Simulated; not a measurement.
Question: Isoelectronic series with 58 electrons, all held in the configuration [Kr] 4d10 4f12, which need not be the ground one along the series. Method: scalar-relativistic Kohn-Sham, r2SCAN, spin-polarised, spherical densities, finite nucleus; open shells are filled with parallel spins first (spin-orbit coupling, left out, can overturn this in heavy ions); meta-GGA in the generalised Kohn-Sham scheme; Fermi nuclear charge, rms radius of each element as measured or else 0.836 A^(1/3) + 0.57 fm; computed with a radial shooting solver on a logarithmic mesh with Libxc functionals. Total energies (hartree) and orbital eigenvalues (Ry):

| ion | E (hartree) | 4f down | 4f up |
|---|---|---|---|
| Ra30+ | -24542.5227 | -81.84242 | -82.19933 |
| U34+ | -27389.6962 | -102.2787 | -102.6697 |
| Pu36+ | -28889.8327 | -113.2669 | -113.6747 |
| Cm38+ | -30443.7794 | -124.7662 | -125.1910 |
| Cf40+ | -32052.0132 | -136.7759 | -137.2175 |
| Fm42+ | -33716.8964 | -149.2950 | -149.7533 |
| No44+ | -35440.9180 | -162.3226 | -162.7976 |

Estimate the row of Th32+.

Answer: E (hartree) -25941.1478; 4f down -91.80332; 4f up -92.17729.

Timing: 8 timed runs behind this needed 0.21 to 0.24 s of wall time each (median 0.22 s), on one thread (processor not recorded).
